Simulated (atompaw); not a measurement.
## PBEsol PAW (atompaw) dataset for La, scalar-relativistic all-electron reference.

* Element: La (Z = 57)
* Generator: atompaw 4.2.0.5
* Type: PAW
* Functional: PBEsol
* Relativity: scalar-relativistic
* Frozen core: [Kr] 4d10
* Valence charge: 11
* Reference configuration: 4f0 5s2 5p6 5d1 6s2 6p0
* Partial waves: 5s (bound): rc 2.40 bohr; 6s (bound): rc 3.00 bohr; 5p (bound): rc 2.85 bohr; 6p (bound, empty): rc 3.00 bohr; 5d (bound): rc 3.00 bohr; 5d channel at 0.6 Ry: rc 3.00 bohr; 4f (bound, empty): rc 1.45 bohr; 4f channel at 3.45 Ry: rc 1.45 bohr
* Local potential: troulliermartins scheme with l = 4 at 0.5 Ry, radius 2.60 bohr
* Core correction: smooth core density matched at 2.50 bohr
* Augmentation charge: sinc compensation charge, radius 2.60 bohr; PAW radius 3.00 bohr; waves and projectors: custom rrkj gramschmidtortho

All-electron outer shells of the reference configuration (PBEsol, scalar-relativistic, ld1.x):

```json
{"shell": "4p", "level (eV)": "-199.76", "outermost node (bohr)": "0.34", "outermost maximum (bohr)": "0.63"}
{"shell": "4d", "level (eV)": "-103.77", "outermost node (bohr)": "0.32", "outermost maximum (bohr)": "0.68"}
{"shell": "5s", "level (eV)": "-38.95", "outermost node (bohr)": "0.77", "outermost maximum (bohr)": "1.41"}
{"shell": "5p", "level (eV)": "-22.40", "outermost node (bohr)": "0.83", "outermost maximum (bohr)": "1.58"}
{"shell": "4f", "level (eV)": "-4.39", "outermost node (bohr)": "–", "outermost maximum (bohr)": "0.75"}
{"shell": "6s", "level (eV)": "-3.70", "outermost node (bohr)": "1.86", "outermost maximum (bohr)": "3.79"}
{"shell": "5d", "level (eV)": "-3.10", "outermost node (bohr)": "0.95", "outermost maximum (bohr)": "2.21"}
{"shell": "6p", "level (eV)": "-1.34", "outermost node (bohr)": "2.21", "outermost maximum (bohr)": "4.93"}
```

(1) Does this generation succeed?

Results:

(1) No. atompaw 4.2.0.5 stopped with "atompaw: The overlap operator has at least one negative eigenvalue!": the overlap operator built from these waves and projectors is not positive definite.

Timing: the atompaw run behind this lasted 19 s of wall time on one thread (processor not recorded).
